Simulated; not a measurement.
Saddle point of CH4NOSi, doublet (SiH₄O ([OH][SiH3]) + CN → SiH₃O ([O][SiH3]) + HCN ([CH][N]); bonds formed: H1–C4; bonds broken: H1–O2), PBE0-D4/def2-TZVP structure:

```tsv
atom	x (Å)	y (Å)	z (Å)
H1	-0.2739	-1.0548	-0.7274
O2	0.2234	-1.0874	0.1745
Si3	0.8019	0.3294	0.8533
C4	-1.4357	-0.3909	-1.4511
N5	-2.2747	0.1309	-2.0544
H6	-0.2679	1.0421	1.5896
H7	1.3975	1.2099	-0.1789
H8	1.8295	-0.1792	1.7946
```

Energies are electronic, without zero-point energy. Barriers and step energies count from the start structure reached by relaxing down the imaginary mode; all methods use the PBE0-D4 structures, on which another method's saddle can fall below an end. Program: an electronic-structure code. Basis: def2-TZVPP, with def2-QZVPP for the basis limit. Cores are frozen in the correlated methods; orbitals are unrestricted. B3LYP uses VWN-RPA correlation. Extrapolation: Hartree–Fock as exp(−7.88 √X), correlation as X^−2.97.

```json
{"method": "SPW92", "barrier (kcal/mol)": "1.26", "step energy (kcal/mol)": "0.06"}
{"method": "PBE-D4", "barrier (kcal/mol)": "2.05", "step energy (kcal/mol)": "-6.06"}
{"method": "BLYP-D4", "barrier (kcal/mol)": "2.45", "step energy (kcal/mol)": "-7.87"}
{"method": "r2SCAN-D4", "barrier (kcal/mol)": "4.39", "step energy (kcal/mol)": "-7.78"}
{"method": "B97M-V", "barrier (kcal/mol)": "5.22", "step energy (kcal/mol)": "-11.54"}
{"method": "PBE0-D4", "barrier (kcal/mol)": "6.50", "step energy (kcal/mol)": "-10.08"}
{"method": "B3LYP-D4", "barrier (kcal/mol)": "5.89", "step energy (kcal/mol)": "-10.71"}
{"method": "r2SCAN0-D4", "barrier (kcal/mol)": "8.08", "step energy (kcal/mol)": "-11.27"}
{"method": "BHLYP-D4", "barrier (kcal/mol)": "10.18", "step energy (kcal/mol)": "-16.89"}
{"method": "CAM-B3LYP-D4", "barrier (kcal/mol)": "8.28", "step energy (kcal/mol)": "-11.71"}
{"method": "wB97X-V", "barrier (kcal/mol)": "9.26", "step energy (kcal/mol)": "-11.63"}
{"method": "wB97M-V", "barrier (kcal/mol)": "9.39", "step energy (kcal/mol)": "-11.47"}
{"method": "B2PLYP", "barrier (kcal/mol)": "7.57", "step energy (kcal/mol)": "-10.22"}
{"method": "PBE-QIDH", "barrier (kcal/mol)": "?", "step energy (kcal/mol)": "-11.29"}
{"method": "RPA on PBE", "barrier (kcal/mol)": "6.81", "step energy (kcal/mol)": "-9.18"}
{"method": "HF", "barrier (kcal/mol)": "?", "step energy (kcal/mol)": "-26.97"}
{"method": "MP2", "barrier (kcal/mol)": "?", "step energy (kcal/mol)": "-18.49"}
{"method": "CCSD", "barrier (kcal/mol)": "10.45", "step energy (kcal/mol)": "-12.54"}
{"method": "CCSD(T)", "barrier (kcal/mol)": "9.33", "step energy (kcal/mol)": "-9.95"}
```

Fill in the withheld barriers. (An estimate is asked for; the value comes from the calculation.)

Computed: HF 15.28; MP2 13.98; PBE-QIDH 9.87 kcal/mol. Each is the energy of the saddle less that of the start structure, by the same method.

For comparison, the barrier by CCSD(T) at an estimated basis limit (MP2 extrapolated from triple and quadruple zeta, plus CCSD(T) − MP2 in triple zeta) is 10.00 kcal/mol.

T1 diagnostic: at most 0.051. ⟨S²⟩ of the unrestricted Hartree–Fock references: 0.76 to 1.10 (a pure state has 0.75). The T1 diagnostic is large here, which may signal multireference character or strong orbital relaxation, so CCSD(T) is less sure. The unrestricted reference is spin-contaminated, which hurts MP2 most.

Radical steps of this kind take place in plasma deposition and etching.

Labels in which every atom is bracketed show which atoms are joined, not bond orders.

For scale, one of the runs: CCSD(T)/def2-TZVPP, 191 basis functions, launched by `dft run in.yaml --threads 4 --pin off --events-out ev --progress --plain --max-ram 9574MiB`. Hardware: 4 CPU threads of an Intel Xeon, shared host. Wall time 3.9 min; peak host memory 5.5 GiB.
